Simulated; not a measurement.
Nudged elastic band run: C$_{2}$H$_{10}$AlNO

Input file:

```yaml
crystal:
  periodic: [false, false, false]
  atoms:
    - { symbol: Al, position_ang: [-1.106911, 1.113547, 0.46185] }
    - { symbol: "N", position_ang: [0.02165, -0.262464, -0.150373] }
    - { symbol: C, position_ang: [-0.192702, -1.642858, 0.259835] }
    - { symbol: C, position_ang: [0.663452, -0.183074, -1.454119] }
    - { symbol: H, position_ang: [-1.165649, 2.380116, -0.500541] }
    - { symbol: H, position_ang: [-2.299003, 0.658947, 1.400788] }
    - { symbol: H, position_ang: [0.853178, 0.731802, 1.107682] }
    - { symbol: O, position_ang: [0.458991, 1.487963, 1.66677] }
    - { symbol: H, position_ang: [-0.811775, -2.211093, -0.465987] }
    - { symbol: H, position_ang: [-0.70664, -1.685924, 1.233329] }
    - { symbol: H, position_ang: [0.76366, -2.194604, 0.359994] }
    - { symbol: H, position_ang: [0.079805, -0.693833, -2.248778] }
    - { symbol: H, position_ang: [1.666737, -0.655498, -1.448733] }
    - { symbol: H, position_ang: [0.788309, 0.866479, -1.766275] }
    - { symbol: H, position_ang: [0.986797, 2.290593, 1.544458] }
magnetization:
  spin_polarized: true
basis:
  gaussian: { orbitals: def2-SVP }
hamiltonian:
  xc: b3lyp
  dispersion: d4
neb:
  order_check: false
  images: 7
  f_tol: 0.05
  max_iterations: 60
  final_atoms:
    - { symbol: Al, position_ang: [-0.92547327, 1.27090546, 0.56014927] }
    - { symbol: "N", position_ang: [0.3041488, -0.26600242, -0.05035299] }
    - { symbol: C, position_ang: [-0.15482628, -1.61230309, 0.33282747] }
    - { symbol: C, position_ang: [0.7312855, -0.18310222, -1.45815604] }
    - { symbol: H, position_ang: [-1.20795209, 2.09679417, -0.78124672] }
    - { symbol: H, position_ang: [-2.14713322, 0.51994139, 1.27073998] }
    - { symbol: H, position_ang: [1.09084296, 0.00306816, 0.55160859] }
    - { symbol: O, position_ang: [0.36153288, 1.85663486, 1.59759195] }
    - { symbol: H, position_ang: [-1.06137839, -1.86388317, -0.23631606] }
    - { symbol: H, position_ang: [-0.4107982, -1.62232869, 1.40046496] }
    - { symbol: H, position_ang: [0.61645798, -2.37519561, 0.1301747] }
    - { symbol: H, position_ang: [-0.13366271, -0.36383127, -2.11236482] }
    - { symbol: H, position_ang: [1.51392337, -0.92661528, -1.68752601] }
    - { symbol: H, position_ang: [1.11093423, 0.82562103, -1.66827838] }
    - { symbol: H, position_ang: [0.31199745, 2.64039568, 2.15058408] }
  initial_path:
    images:
      - { positions_ang: [[-1.106911, 1.113547, 0.46185], [0.02165, -0.262464, -0.150373], [-0.192702, -1.642858, 0.259835], [0.663452, -0.183074, -1.454119], [-1.165649, 2.380116, -0.500541], [-2.299003, 0.658947, 1.400788], [0.853178, 0.731802, 1.107682], [0.458991, 1.487963, 1.66677], [-0.811775, -2.211093, -0.465987], [-0.70664, -1.685924, 1.233329], [0.76366, -2.194604, 0.359994], [0.079805, -0.693833, -2.248778], [1.666737, -0.655498, -1.448733], [0.788309, 0.866479, -1.766275], [0.986797, 2.290593, 1.544458]] }
      - { positions_ang: [[-1.16671041, 1.16902907, 0.47628281], [0.02043293, -0.26608027, -0.16885957], [-0.17904978, -1.63721369, 0.26634624], [0.68253021, -0.19003031, -1.45885743], [-1.27219138, 2.41466718, -0.48302548], [-2.33607024, 0.69595709, 1.41404087], [0.78959203, 0.67625356, 1.00394704], [0.4879883, 1.48502958, 1.63367849], [-0.77606743, -2.22235207, -0.45772628], [-0.71040158, -1.65886581, 1.22689068], [0.78105745, -2.1673136, 0.39498151], [0.1170468, -0.71628626, -2.25072248], [1.68919557, -0.64470952, -1.42881636], [0.79146634, 0.85735923, -1.77289315], [1.08108019, 2.20465483, 1.60463311]] }
      - { positions_ang: [[-1.22650983, 1.22451113, 0.49071563], [0.01921586, -0.26969655, -0.18734614], [-0.16539756, -1.63156937, 0.27285749], [0.70160843, -0.19698663, -1.46359587], [-1.37873376, 2.44921835, -0.46550996], [-2.37313748, 0.73296719, 1.42729375], [0.72600606, 0.62070511, 0.90021207], [0.5169856, 1.48209615, 1.60058698], [-0.74035987, -2.23361114, -0.44946556], [-0.71416316, -1.63180761, 1.22045235], [0.7984549, -2.1400232, 0.42996901], [0.15428859, -0.73873952, -2.25266697], [1.71165414, -0.63392104, -1.40889972], [0.79462368, 0.84823946, -1.77951129], [1.17536338, 2.11871666, 1.66480823]] }
      - { positions_ang: [[-1.28630924, 1.2799932, 0.50514844], [0.0179988, -0.27331282, -0.20583272], [-0.15174534, -1.62592506, 0.27936873], [0.72068664, -0.20394294, -1.4683343], [-1.48527613, 2.48376953, -0.44799444], [-2.41020473, 0.76997728, 1.44054662], [0.6624201, 0.56515667, 0.79647711], [0.54598291, 1.47916273, 1.56749548], [-0.7046523, -2.24487021, -0.44120484], [-0.71792474, -1.60474942, 1.21401403], [0.81585235, -2.1127328, 0.46495652], [0.19153039, -0.76119278, -2.25461145], [1.73411271, -0.62313255, -1.38898309], [0.79778102, 0.8391197, -1.78612944], [1.26964658, 2.03277849, 1.72498334]] }
      - { positions_ang: [[-1.34610865, 1.33547527, 0.51958126], [0.01678173, -0.2769291, -0.22431929], [-0.13809312, -1.62028074, 0.28587997], [0.73976486, -0.21089925, -1.47307273], [-1.59181851, 2.5183207, -0.43047891], [-2.44727197, 0.80698737, 1.4537995], [0.59883413, 0.50960822, 0.69274214], [0.57498021, 1.4762293, 1.53440397], [-0.66894474, -2.25612928, -0.43294412], [-0.72168632, -1.57769122, 1.20757571], [0.8332498, -2.08544241, 0.49994403], [0.22877218, -0.78364604, -2.25655593], [1.75657127, -0.61234407, -1.36906645], [0.80093837, 0.82999993, -1.79274759], [1.36392977, 1.94684032, 1.78515845]] }
      - { positions_ang: [[-1.24094981, 1.31933282, 0.52972326], [0.0886235, -0.27419743, -0.18082771], [-0.14227641, -1.61828633, 0.29761685], [0.73764502, -0.20395, -1.46934356], [-1.49585191, 2.41293907, -0.51817086], [-2.37223728, 0.73522588, 1.40803462], [0.72183634, 0.38297321, 0.65745875], [0.52161838, 1.57133069, 1.55020096], [-0.76705315, -2.15806776, -0.3837871], [-0.64396429, -1.58885059, 1.25579802], [0.77905185, -2.15788071, 0.4075017], [0.13816346, -0.67869235, -2.22050815], [1.6959093, -0.69091187, -1.44868134], [0.87843733, 0.8289052, -1.76163029], [1.10094669, 2.12022916, 1.87651486]] }
      - { positions_ang: [[-1.13579096, 1.30319036, 0.53986527], [0.16046527, -0.27146576, -0.13733614], [-0.1464597, -1.61629191, 0.30935372], [0.73552518, -0.19700074, -1.46561439], [-1.3998853, 2.30755744, -0.60586282], [-2.2972026, 0.66346438, 1.36226974], [0.84483854, 0.25633819, 0.62217537], [0.46825654, 1.66643208, 1.56599796], [-0.86516157, -2.06000623, -0.33463009], [-0.56624226, -1.60000996, 1.30402034], [0.72485389, -2.23031901, 0.31505937], [0.04755473, -0.57373866, -2.18446037], [1.63524732, -0.76947968, -1.52829623], [0.9559363, 0.82781048, -1.73051298], [0.83796361, 2.293618, 1.96787127]] }
      - { positions_ang: [[-1.03063212, 1.28704791, 0.55000727], [0.23230704, -0.26873409, -0.09384456], [-0.15064299, -1.6142975, 0.32109059], [0.73340534, -0.19005148, -1.46188521], [-1.3039187, 2.2021758, -0.69355477], [-2.22216791, 0.59170289, 1.31650486], [0.96784075, 0.12970318, 0.58689198], [0.41489471, 1.76153347, 1.58179495], [-0.96326998, -1.9619447, -0.28547307], [-0.48852023, -1.61116932, 1.35224265], [0.67065594, -2.30275731, 0.22261703], [-0.04305399, -0.46878496, -2.1484126], [1.57458534, -0.84804748, -1.60791112], [1.03343526, 0.82671576, -1.69939568], [0.57498053, 2.46700684, 2.05922767]] }
      - { positions_ang: [[-0.92547327, 1.27090546, 0.56014927], [0.3041488, -0.26600242, -0.05035299], [-0.15482628, -1.61230309, 0.33282747], [0.7312855, -0.18310222, -1.45815604], [-1.20795209, 2.09679417, -0.78124672], [-2.14713322, 0.51994139, 1.27073998], [1.09084296, 0.00306816, 0.55160859], [0.36153288, 1.85663486, 1.59759195], [-1.06137839, -1.86388317, -0.23631606], [-0.4107982, -1.62232869, 1.40046496], [0.61645798, -2.37519561, 0.1301747], [-0.13366271, -0.36383127, -2.11236482], [1.51392337, -0.92661528, -1.68752601], [1.11093423, 0.82562103, -1.66827838], [0.31199745, 2.64039568, 2.15058408]] }
```

Launched with:

```bash
$ dft run input.yaml --threads 4 --pin off --max-ram 5120MiB --backend cpu --events-out ev --progress --plain --runs-dir out
```

Output, in part (warnings, iteration lines, the closing report on the highest movable image, with atoms numbered from 0):

```
NEB end point (image 0): max|allowed force component| = 2.842e-2 eV/Å (the criterion of neb.relax_end_points is 1.000e-2)
NEB end point (image 8): max|allowed force component| = 1.116e-2 eV/Å (the criterion of neb.relax_end_points is 1.000e-2)
NEB iter   1: max|band force component| = 9.246e0 eV/Å  barrier→ = 0.8315 eV  barrier← = 1.8330 eV  Δτ_max = 0.1933 Å  (255 SCF iters)
NEB iter   2: max|band force component| = 1.906e0 eV/Å  barrier→ = 0.1437 eV  barrier← = 1.1453 eV  Δτ_max = 0.1985 Å  (208 SCF iters)
NEB iter   3: max|band force component| = 2.508e0 eV/Å  barrier→ = 0.1252 eV  barrier← = 1.1268 eV  Δτ_max = 0.0988 Å  (200 SCF iters)
NEB iter   4: max|band force component| = 9.341e-1 eV/Å  barrier→ = 0.0563 eV  barrier← = 1.0579 eV  Δτ_max = 0.1400 Å  (193 SCF iters)
NEB iter   5: max|band force component| = 1.041e0 eV/Å  barrier→ = 0.0223 eV  barrier← = 1.0238 eV  Δτ_max = 0.0706 Å  (196 SCF iters)
NEB iter   6: max|band force component| = 8.372e-1 eV/Å  barrier→ = 0.0107 eV  barrier← = 1.0122 eV  Δτ_max = 0.1399 Å  (191 SCF iters)
NEB iter   7: max|band force component| = 1.610e0 eV/Å  barrier→ = 0.0108 eV  barrier← = 1.0123 eV  Δτ_max = 0.0711 Å  (193 SCF iters)
NEB iter   8: max|band force component| = 5.954e-1 eV/Å  barrier→ = 0.0083 eV  barrier← = 1.0099 eV  Δτ_max = 0.1158 Å  (191 SCF iters)
NEB iter   9: max|band force component| = 2.681e-1 eV/Å  barrier→ = 0.0079 eV  barrier← = 1.0095 eV  CI = image 1  Δτ_max = 0.0394 Å  (194 SCF iters)
NEB iter  10: max|band force component| = 1.437e-1 eV/Å  barrier→ = 0.0083 eV  barrier← = 1.0099 eV  CI = image 1  Δτ_max = 0.0367 Å  (184 SCF iters)
NEB iter  11: max|band force component| = 5.760e-2 eV/Å  barrier→ = 0.0079 eV  barrier← = 1.0095 eV  CI = image 1  Δτ_max = 0.0198 Å  (188 SCF iters)
NEB iter  12: max|band force component| = 2.992e-2 eV/Å  barrier→ = 0.0077 eV  barrier← = 1.0093 eV  CI = image 1  Δτ_max = 0.0000 Å  (378 SCF iters)
Total energy: -12366.73441056 eV, -454.4691071144 hartree
Atom 0 at    -1.121219     1.140435     0.473422 Å, force     0.002823     0.005408    -0.007028 eV/Å
Atom 1 at     0.064525    -0.244047    -0.114305 Å, force    -0.008509    -0.007187    -0.005136 eV/Å
Atom 2 at    -0.174738    -1.626320     0.285751 Å, force     0.000683    -0.001848    -0.005609 eV/Å
Atom 3 at     0.686064    -0.164091    -1.431064 Å, force    -0.003497     0.001420     0.005186 eV/Å
Atom 4 at    -1.221304     2.362898    -0.539269 Å, force     0.001980     0.000963     0.000393 eV/Å
Atom 5 at    -2.317288     0.642972     1.384263 Å, force    -0.001095     0.001180    -0.001033 eV/Å
Atom 6 at     0.765236     0.645848     0.987787 Å, force     0.007168     0.025461    -0.001381 eV/Å
Atom 7 at     0.444281     1.459298     1.617809 Å, force    -0.010775    -0.027311     0.021342 eV/Å
Atom 8 at    -0.841866    -2.160150    -0.421488 Å, force     0.002277    -0.000894     0.003159 eV/Å
Atom 9 at    -0.647928    -1.666967     1.279437 Å, force     0.000937     0.001178     0.001079 eV/Å
Atom 10 at     0.769167    -2.203362     0.335948 Å, force     0.001317    -0.000301     0.000776 eV/Å
Atom 11 at     0.058862    -0.619908    -2.224125 Å, force     0.001014    -0.000512     0.001737 eV/Å
Atom 12 at     1.661170    -0.689238    -1.452422 Å, force     0.000610     0.000505    -0.000663 eV/Å
Atom 13 at     0.861561     0.885729    -1.716611 Å, force    -0.001789    -0.001418    -0.000208 eV/Å
Atom 14 at     1.013377     2.237003     1.534767 Å, force     0.006855     0.003356    -0.012613 eV/Å
Dipole moment:     0.563161     0.008718    -0.047263 e Å
```

The forces met the threshold. The top lies less than 8 meV above the higher end, about what the thresholds resolve: that end is a shoulder or a very shallow well. A vibrational analysis at the climbing image gives one clearly imaginary mode, 299i cm⁻¹: a first-order saddle point. The orbitals were unrestricted but ended closed-shell.

Final band (atoms are numbered from 1 in the order of the input):

| image | path coordinate (Å) | energy (eV) | H7–O8 (Å) | N2–H7 (Å) |
| --- | --- | --- | --- | --- |
| 0 | 0.00 | 0.000 | 1.02 | 1.81 |
| 1 | 0.28 | 0.008 | 1.08 | 1.58 |
| 2 | 0.58 | -0.198 | 1.34 | 1.26 |
| 3 | 0.89 | -0.720 | 1.69 | 1.06 |
| 4 | 1.20 | -0.872 | 1.94 | 1.03 |
| 5 | 1.50 | -0.931 | 2.04 | 1.03 |
| 6 | 1.81 | -0.971 | 2.10 | 1.03 |
| 7 | 2.11 | -0.994 | 2.17 | 1.03 |
| 8 | 2.42 | -1.002 | 2.25 | 1.03 |

Run time: 7.2 min on 4 threads of Arm Neoverse N1, on a shared host, peak memory 0.43 GiB.
